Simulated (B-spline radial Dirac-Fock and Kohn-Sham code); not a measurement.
Pa⁴⁺ 5s: cross section and angular parameters

System: Pa⁴⁺, configuration [Rn] 5f1; threshold 346.0 eV (orbital energy of the model). The computed values come from a B-spline atomic structure program: Dirac-Hartree-Slater photoionisation with a Latter tail; cross sections with all multipoles, angular parameters from the dipole term and its interference with E2.

| hν (eV) | σ (kb) | β | γ |
| --- | --- | --- | --- |
| 400 | 44.4 | 0.902 | 0.182 |
| 432 | 41.7 | 1.012 | 0.249 |
| 454 | 40.2 | 1.072 | 0.286 |
| 758 | 24.1 | 1.462 | 0.556 |
| 908 | 19.2 | 1.533 | 0.602 |
| 997 | 17.1 | 1.565 | 0.618 |
| 1000 | 17.0 | 1.566 | 0.619 |
| 1220 | 13.1 | 1.625 | 0.644 |
| 1230 | 13.0 | 1.627 | 0.644 |
| 1570 | ? | ? | ? |
| 1620 | 8.69 | 1.687 | 0.644 |
| 1780 | 7.51 | 1.701 | 0.632 |
| 2000 | 6.27 | 1.717 | 0.610 |
| 2010 | 6.22 | 1.718 | 0.609 |
| 2530 | 4.37 | 1.749 | 0.550 |
| 2984.4 | 3.38 | 1.769 | 0.494 |
| 2990 | 3.37 | 1.769 | 0.494 |
| 4000 | 2.09 | 1.798 | 0.361 |
| 4650 | 1.62 | 1.810 | 0.280 |
| 6000 | 1.04 | 1.827 | 0.135 |
| 7350 | 0.730 | 1.839 | 0.021 |

Question: Give the values at 1570 eV.

Answer: σ = 9.12 kb, β = 1.682, γ = 0.646.
